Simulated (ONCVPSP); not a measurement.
Scattering properties, ONCV potential for Ho

* Element: holmium (Ho)
* Generator: ONCVPSP 4.0.1
* Type: optimised norm-conserving Vanderbilt (ONCV)
* Functional: Wu-Cohen
* Relativity: scalar-relativistic
* Frozen core: [Kr] 4d10
* Valence charge: 21
* Reference configuration: 4f11 5s2 5p6 6s2
* Partial waves: 5s+6s: rc 2.35 bohr, ncon 4, nbas 8, qcut 3.9 1/bohr, 2 projectors; 5p: rc 2.05 bohr, ncon 3, nbas 6, qcut 6 1/bohr, 2 projectors, debl 2.6 Ha; d scattering state at 0.24 Ha: rc 2.30 bohr, ncon 4, nbas 8, qcut 4 1/bohr, 2 projectors, debl 1.1 Ha; 4f: rc 1.05 bohr, ncon 5, nbas 9, qcut 19.3 1/bohr, 2 projectors, debl 1.8 Ha
* Local potential: polynomial inside 1.05 bohr (lpopt 5, dvloc0 1 Ha)
* Core correction: none

In the d channel the program set the typed energies aside and used 0.050, 1.150 Ha.

The phase is arctan(r·R′/R) of the radial function R(r), unwrapped; energies in Ha, scanned from -3 to 5 Ha. A pole is an energy at which the radial function vanishes at the test radius. The pseudo phase is shifted by a multiple of π to meet the all-electron one at the reference energy, and phase errors are pseudo minus all-electron; the curves can meet again beyond the range given. Levels narrower than the energy grid can be missing from the lists of poles.

**Question.** For each channel, where are the poles, and over which energies does the pseudopotential scatter like the atom?

**Answer.**

```csv
channel,radius (bohr),reference energy (Ha),"poles, all-electron","poles, pseudo",unbroken range about the reference energy with phases within 0.05 rad,phase error 1 Ha above the reference energy (rad)
s,2.39,-0.14,"-1.75, 2.63","-1.75, -1.64, 2.59",-1.6 to 4.0,+0.000
p,2.08,-0.95,-0.40,"-0.40, 4.71",below 4.7,-0.000
d,2.33,0.05,0.88,0.88,the whole range,+0.000
f,1.06,-0.12,1.26,1.26,the whole range,+0.000
```

Note: ghosts flagged at negative energy: s at -45.2 eV; GHOST(+) flagged for p at 144.8 eV. A true bound ghost makes a file unfit for plane-wave use.

Phases in the p channel:

```csv
E (Ha),all-electron,pseudo
-2.98,1.252,1.252
-2.54,1.184,1.183
-2.10,1.046,1.046
-1.66,0.628,0.627
-1.22,-0.772,-0.772
-0.78,-1.398,-1.398
-0.34,-1.590,-1.590
0.10,-1.704,-1.704
0.54,-1.811,-1.812
0.98,-1.961,-1.962
1.42,-2.262,-2.262
1.86,-3.051,-3.051
2.30,-3.957,-3.959
2.74,-4.311,-4.315
3.18,-4.462,-4.468
3.62,-4.546,-4.555
4.06,-4.600,-4.616
4.50,-4.640,-4.674
4.94,-4.671,-4.825
```

Cost: the ONCVPSP run behind this needed 3.7 s of wall time on one thread (processor not recorded).
